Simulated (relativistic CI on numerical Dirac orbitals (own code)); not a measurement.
# Sensitivity of the levels of Lv XCIX to α and to the nuclear radius

Method of calculation: Dirac-Coulomb-Breit CI, separate exchange-only KLI orbitals for each configuration, derivatives by finite differences, unscaled Slater integrals, QED left out (own radial code, finite nucleus).

Configuration list (outside the closed core [Ne]): 3s2.3p6, 3s2.3p5.3d, 3s.3p6.3d, 3s2.3p5.4s, 3p6.3d2, 3p5.3d3, 3p5.3d2.4s. Double excitations out of closed p, d and f shells are left out; levels of such configurations are missing from the list, as are those of other unlisted configurations, and high levels can miss mixing partners.

With x = (α/α₀)² − 1 an excitation energy changes as ω = ω₀ + qx; K = 2q/ω₀ is the relative enhancement. Terms are leading LS components, so labels can repeat. The field-shift factor is F = δν/δ⟨r²⟩ for the transition from the lowest level.

Lowest level 3s2.3p6 1S_0.

| Level | ω₀ (cm⁻¹) | q (cm⁻¹) | F (GHz/fm²) |
| --- | --- | --- | --- |
| 3s2.3p5.3d 3P°_0 | 3542458 | 502100 | 1410 |
| 3s2.3p5.3d 3P°_1 | 3723233 | 500600 | 1430 |
| 3s2.3p5.3d 3F°_3 | 3725075 | 458600 | 1420 |
| 3s2.3p5.3d 3D°_2 | 3801913 | 488200 | 1430 |
| 3s2.3p5.3d 3F°_4 | 8613161 | 5.73e+06 | 3290 |
| 3s2.3p5.3d 1D°_2 | 8706601 | 5.758e+06 | 3300 |
| 3s2.3p5.3d 3D°_3 | 8858651 | 5.763e+06 | 3320 |
| 3s2.3p5.3d 1P°_1 | 9277318 | 5.811e+06 | 3310 |
| 3s2.3p5.3d 3F°_2 | 32712018 | 5.553e+07 | -137000 |
| 3s2.3p5.3d 3D°_1 | 33299949 | 5.576e+07 | -137000 |
| 3s.3p6.3d 3D_1 | 36366314 | 5.466e+07 | -538000 |
| 3s.3p6.3d 3D_2 | 36481291 | 5.469e+07 | -538000 |
| 3s2.3p5.3d 3P°_2 | 37759059 | 6.091e+07 | -135000 |
| 3s2.3p5.3d 3F°_3 | 37824150 | 6.09e+07 | -135000 |
| 3s.3p6.3d 3D_3 | 41353336 | 5.995e+07 | -536000 |
| 3s.3p6.3d 1D_2 | 41583843 | 6.006e+07 | -537000 |
| 3s2.3p5.4s 3P°_2 | 48718869 | -1.816e+07 | 216000 |
| 3s2.3p5.4s 1P°_1 | 48786193 | -1.811e+07 | 215000 |
| 3p6.3d2 3F_2 | 72992806 | 1.094e+08 | -1.08e+06 |
| 3p6.3d2 3P_0 | 73380613 | 1.095e+08 | -1.08e+06 |
| 3p5.3d3 3D°_2 | 76583832 | 1.099e+08 | -1.07e+06 |
| 3p5.3d3 3P°_1 | 76704063 | 1.099e+08 | -1.07e+06 |
| 3p5.3d3 3F°_3 | 76713157 | 1.099e+08 | -1.07e+06 |

At this charge energies of transitions that change n are usually good to better than 1 %, and those within a shell (Δn = 0) to a few per cent.

Which transition from the lowest level has the largest |K|?

3s2.3p5.3d 3F°_2 at 32712018 cm⁻¹, K = 3.39.
